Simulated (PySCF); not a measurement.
Isomers C4H6F4Si:

A. `C/C=C(\[SiH2]F)C(F)(F)F`
B. SMILES F[C@]1(C(F)(F)F)C[C@@H]1[SiH3]
C. `C/C=C(/CF)[Si](F)(F)F`

Spectrum 1. $^{13}$C{$^{1}$H} NMR (computed): δ 155.3 (CH), 129.3 (C), 86.0 (CH2), 24.9 (CH3).

Spectrum 2. $^{13}$C{$^{1}$H} NMR (computed): δ 133.5 (C), 82.0 (C), 17.0 (CH2), 7.4 (CH).

Spectrum 3. $^{13}$C{$^{1}$H} NMR (computed): δ 159.8 (CH), 133.7 (C), 132.3 (C), 21.8 (CH3).

In vacuum, one computed conformer, rapidly exchanging positions averaged, relativity neglected. Shielding tensors at PBE0/pcSseg-1 (GIAO); structure optimised with GFN2-xTB; PySCF.

Scale: $^{13}$C (σref 186.93) against TMS (reference shieldings calculated alike). Splittings of carbon signals by F and P are missing where no couplings were computed. Shifts are as computed. Against solution values, carbons near 30 ppm lie about +3 ppm off and those near 130 ppm about +5 ppm. Of 1211 compounds with measured shifts, 218 miss one by over three times the rms of a fit or turn the order of signals round; such compounds aren't used in these exercises.

Match each spectrum to its structure.

Results:

1–C, 2–B, 3–A.

- Spectrum 1 (C): 4 $^{13}$C signals; δC 155.3 is an alkene CH; δC 129.3 is a fully substituted alkene carbon.
- Spectrum 2 (B): 4 $^{13}$C signals; δC 133.5 is a CF3 carbon; δC 82.0 is a three-membered-ring carbon.
- Spectrum 3 (A): 4 $^{13}$C signals; δC 159.8 is an alkene CH; δC 133.7 is a CF3 carbon.

Time and hardware: 3 timed runs behind this (PBE0/pcSseg-1 NMR shielding; inputs of 15 atoms) took 23 to 63 s of wall time each, on one thread of Arm Neoverse V2 (where recorded). Some hosts were shared, so the times are rough.
